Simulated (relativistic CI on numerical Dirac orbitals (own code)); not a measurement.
# Am6+: 6p photoemission

Computed with this model: Dirac-Coulomb-Breit CI, separate exchange-only KLI orbitals for each configuration, model QED (radiative potential, 1s self-energy scaled to tabulated hydrogen-like ionisation energies), valence Slater integrals scaled by 0.8, multiplet model of photoemission in the sudden approximation; configurations [Rn] 5f3 → [Xe] 4f14 5d10 5f3 6s2 6p5; 300 K; Lorentzian 0.8 eV and Gaussian 0.5 eV FWHM. Energies are those of the free ion, without screening or charge transfer. The energies are binding energies and can lie tens of eV above those of solids. S is read from ⟨S²⟩ = S(S + 1).

Computed curve for free ion, scaled to 100 at the maximum (points under 2 are left out and the grid is thinned):

Energy (eV), Intensity and a bar:
```
     89.0        2.0 
     89.3        2.4 
     89.5        2.7 
     89.8        3.3 
     90.1        4.0 #
     90.3        4.7 #
     90.6        6.2 #
     90.9        8.5 ##
     91.2       12.6 ###
     91.4       17.2 #####
     91.7       29.8 #########
     92.0       50.3 ###############
     92.2       64.8 ###################
     92.5       80.4 ########################
     92.8       92.3 ############################
     93.0       99.1 ##############################
     93.3       93.3 ############################
     93.6       68.2 ####################
     93.9       44.9 #############
     94.1       33.6 ##########
     94.4       22.0 ######
     94.7       15.6 ####
     94.9       13.3 ###
     95.2       11.4 ###
     95.5       10.4 ###
     95.7        9.8 ##
     96.0        9.0 ##
     96.3        7.7 ##
     96.5        6.7 #
     96.8        5.3 #
     97.1        4.1 #
     97.4        3.3 
     97.6        2.9 
     97.9        2.4 
    105.3        2.0 
    105.5        2.3 
    105.8        3.0 
    106.1        4.0 #
    106.3        5.0 #
    106.6        7.7 ##
    106.9       13.2 ###
    107.1       19.9 ######
    107.4       35.5 ##########
    107.7       45.1 #############
    108.0       35.8 ##########
    108.2       26.2 #######
    108.5       18.2 #####
    108.8       18.8 #####
    109.0       23.2 #######
    109.3       30.8 #########
    109.6       29.1 ########
    109.8       23.9 #######
    110.1       18.5 #####
    110.4       15.0 ####
    110.7       10.4 ###
    110.9        7.7 ##
    111.2        5.0 #
    111.5        3.4 
    111.7        2.8 
    112.0        2.1
```

The ground state has S = 1.35, and the centroid lies at 98.26 eV.
